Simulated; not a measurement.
C₄H₁₂N₂S₂W⁺, that is WS2(NMe2)2 with one electron fewer. Charge 1, multiplicity 2. Geometry PBE-D4/def2-SVP, that of the neutral singlet; atoms count from 1.

```xyz
21

W     0.4867   -0.9475   -0.8126
S     1.6421   -2.6398   -0.1065
S     0.2095   -0.9526   -2.9612
N     1.4023    0.7058   -0.3029
C     1.5218    1.9164   -1.1041
C     1.9727    0.8445    1.0321
H     0.9821    2.7690   -0.6282
H     1.1072    1.7570   -2.1157
H     2.5926    2.2124   -1.2036
H     1.8770   -0.0983    1.6046
H     3.0575    1.0960    0.9707
H     1.4645    1.6559    1.6042
N    -1.2640   -0.9805    0.0626
C    -2.3640   -0.1706   -0.4488
C    -1.5978   -1.6834    1.2943
H    -3.2562   -0.8074   -0.6535
H    -2.0809    0.3304   -1.3944
H    -2.6638    0.6116    0.2876
H    -0.7533   -2.3147    1.6246
H    -1.8481   -0.9668    2.1120
H    -2.4878   -2.3373    1.1388
```

In the def2 sets W takes a core potential; there is no spin–orbit coupling.

(1) Estimate the Mulliken populations from the PBE0/def2-TZVP orbitals of the program.

(2) Where does the spin sit?

(3) And the Mayer bond orders between heavy atoms (over 0.3)?

Results:

(1) 
| atom | charge (e) | spin (α − β) | d electrons |
| --- | --- | --- | --- |
| W1 | 0.68 | -0.43 | 4.09 |
| S2 | -0.16 | 0.20 | – |
| S3 | -0.16 | 0.18 | – |
| N4 | -0.21 | 0.46 | – |
| C5 | -0.30 | -0.02 | – |
| C6 | -0.30 | -0.02 | – |
| H7 | 0.18 | 0.03 | – |
| H8 | 0.19 | 0.00 | – |
| H9 | 0.19 | 0.03 | – |
| H10 | 0.19 | 0.00 | – |
| H11 | 0.19 | 0.02 | – |
| H12 | 0.18 | 0.03 | – |
| N13 | -0.21 | 0.45 | – |
| C14 | -0.30 | -0.02 | – |
| C15 | -0.30 | -0.02 | – |
| H16 | 0.19 | 0.02 | – |
| H17 | 0.19 | 0.00 | – |
| H18 | 0.18 | 0.03 | – |
| H19 | 0.19 | 0.00 | – |
| H20 | 0.18 | 0.03 | – |
| H21 | 0.19 | 0.03 | – |
Mulliken values depend strongly on the basis.

(2) Summed by element: W -0.43, S 0.38, N 0.91, C -0.08, H 0.22, of 1 unpaired in all. Largest on single atoms: N4 0.46, N13 0.45, W1 -0.43.

(3) W1–S2 2.14 (2.17 Å); W1–S3 2.16 (2.17 Å); W1–N4 1.09 (1.96 Å); W1–N13 1.09 (1.96 Å); N4–C5 0.95 (1.46 Å); N4–C6 0.94 (1.46 Å); N13–C14 0.94 (1.46 Å); N13–C15 0.95 (1.46 Å).
